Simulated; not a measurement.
Someone proposes this structure and relaxes it. Al2(mu-OH)2(OH)4 (intended: bonds 8 Al–O, 6 H–O), reference geometry (rough xTB geometry); pre-relaxed with GFN2-xTB. The geometry shown is the pre-relaxed one.

```xyz
14

Al    -0.1562     1.0351    -0.8692
Al     0.1566    -1.0351     0.8706
O     -1.1404     0.1474     0.3810
H     -2.0368     0.2621     0.6804
O      0.2381     2.5208    -0.2626
H      0.3051     3.4476    -0.4164
O     -0.6984     0.8530    -2.4244
H     -0.9903     0.2110    -3.0524
O      1.1413    -0.1461    -0.3786
H      2.0385    -0.2609    -0.6755
O      0.6982    -0.8544     2.4261
H      0.9900    -0.2132     3.0549
O     -0.2376    -2.5194     0.2622
H     -0.3084    -3.4479     0.4037
```
Charge 0, spin multiplicity 1.

Level of theory: B3LYP (VWN5)/def2-SVP, restricted as run.

After 7 energy evaluations the energy has fallen by 42.1 kJ/mol and the intended bonds are there. The end point (C2h): first-order saddle, 131i cm⁻¹. The lowest imaginary mode moves mainly H10, H4. The symmetry of the start probably held the run here.
Displaced along the imaginary mode, the structure relaxes by a further 0.67 kJ/mol and now the bonds are those of the previous point (now against before: another conformation, H–O–Al–O torsions 6/36/38° against 0/45°). The end point (Ci): minimum.

Final geometry:
Distances (Å): Al1–O3 1.855, Al1–O5 1.712, Al1–O7 1.710, Al1–O9 1.859, Al2–O3 1.859, Al2–O9 1.855, Al2–O11 1.710, Al2–O13 1.712, O3–H4 0.963, O5–H6 0.961, O7–H8 0.960, O9–H10 0.963, O11–H12 0.960, O13–H14 0.961; angles (°): O3–Al1–O5 108.9, O3–Al1–O7 118.0, O3–Al1–O9 80.1, O5–Al1–O7 117.0, O5–Al1–O9 113.4, O7–Al1–O9 114.0, O3–Al2–O9 80.1, O3–Al2–O11 114.0, O3–Al2–O13 113.4, O9–Al2–O11 118.0, O9–Al2–O13 108.9, O11–Al2–O13 117.0, Al1–O3–Al2 99.9, Al1–O3–H4 126.1, Al2–O3–H4 127.3, Al1–O5–H6 121.8, Al1–O7–H8 126.6, Al1–O9–Al2 99.9, Al1–O9–H10 127.3, Al2–O9–H10 126.1, Al2–O11–H12 126.6, Al2–O13–H14 121.8.

Bonds are judged by distance (1.2 times the sum of covalent radii, 1.32 for bridging hydrogen, 1.5 where pieces are held stiffly; atoms across a flat four-ring of two O, N, S or halogen bridges, and doubly bridged s-block atoms, are not joined).
